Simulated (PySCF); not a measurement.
CH10OSi3.
SMILES with atom numbers: `[CH3:1][SiH2:2][SiH2:3][O:4][SiH3:5]` (hydrogens: H6, H7, H8 on C1; H9, H10 on Si2; H11, H12 on Si3; H13, H14, H15 on Si5)

Geometry (PBE0-D3(BJ)/def2-SVP, Å), atoms numbered from 1 in this order:
```
atom  x, y, z in Å
C1    -2.9089   -0.0781   -0.2886
Si2   -1.1908    0.2891    0.3991
Si3    0.3848   -1.2051   -0.4982
O4     1.9091   -0.9145    0.1093
Si5    3.0287    0.2771    0.3768
H6    -3.6500    0.6257    0.1197
H7    -3.2259   -1.0991   -0.0264
H8    -2.9192    0.0127   -1.3856
H9    -0.7812    1.6894    0.0544
H10   -1.1890    0.1789    1.8932
H11    0.0244   -2.6174   -0.1692
H12    0.3994   -1.0725   -1.9922
H13    4.1301   -0.2888    1.2048
H14    3.5838    0.7735   -0.9190
H15    2.3992    1.4252    1.0995
```

Linear response at PBE0/def2-SVPD (PySCF, frozen core in the response, non-relativistic). The structure is a single PBE0-D3(BJ)/def2-SVP conformer in the gas phase; no vibrational or solvent corrections.

Static isotropic polarisability: 100.29 au (14.86 Å³), principal values 86.8, 97.1, 117.0 au.

Task: What is the polarisability at 1064 nm and at the sodium D line?

Result: 101.33 au at 1064 nm (+1.0 %), 103.82 au at 589.3 nm (+3.5 %). The rise at 589.3 nm is 3.37 times that at 1064 nm; a pure ω² law gives 3.26. The lowest singlet lies at 213 nm, shorter than both wavelengths.

Task: What is the isotropic C6 coefficient between two such molecules, C6 = (3/π)∫α(iω)² dω?

Result: 3482 au (Eh·bohr⁶) by a ten-point quadrature over imaginary frequencies, which is 2080 eV·Å⁶ or 201 J·nm⁶/mol.

Task: Which effective excitation energy ω̄ makes London's formula C6 = (3/4)α²ω̄ exact here?

Result: ω̄ = 4·C6/(3α²) = 0.462 Eh = 12.6 eV. A one-pole form α(ω) = α/(1 − ω²/ω̄²) fitted to the 1064 nm value gives 11.4 eV.

Task: The lowest 6 singlets have (eV, f): 5.82, 0.013; 6.73, 0.001; 6.92, 0.004; 7.10, 0.030; 7.33, 0.033; 7.48, 0.082. What share of the static polarisability do they carry in the sum over states α = Σ f/ω²?

Result: 2.33 au, 2.3 % of α; the largest term, 1.08 au, is that of the state at 7.48 eV. Their oscillator strengths add up to 0.16. Higher states carry the rest.

Task: What n − 1 at the D line would an ideal gas of it have at 273.15 K and 1 atm (2.6868 × 10¹⁹ cm⁻³), by n − 1 = 2π·N·α′?

Result: 25.97 × 10⁻⁴, a formal value whether or not that pressure can be reached.

Task: What three-body coefficient follows from the one-pole estimate C9 = (3/4)·α·C6?

Result: 262000 au. This is an estimate from the two numbers above, not a computed integral.

The run took about 60 s of CPU time (one thread, shared machine). This is the whole response run at PBE0/def2-SVPD, SCF included.
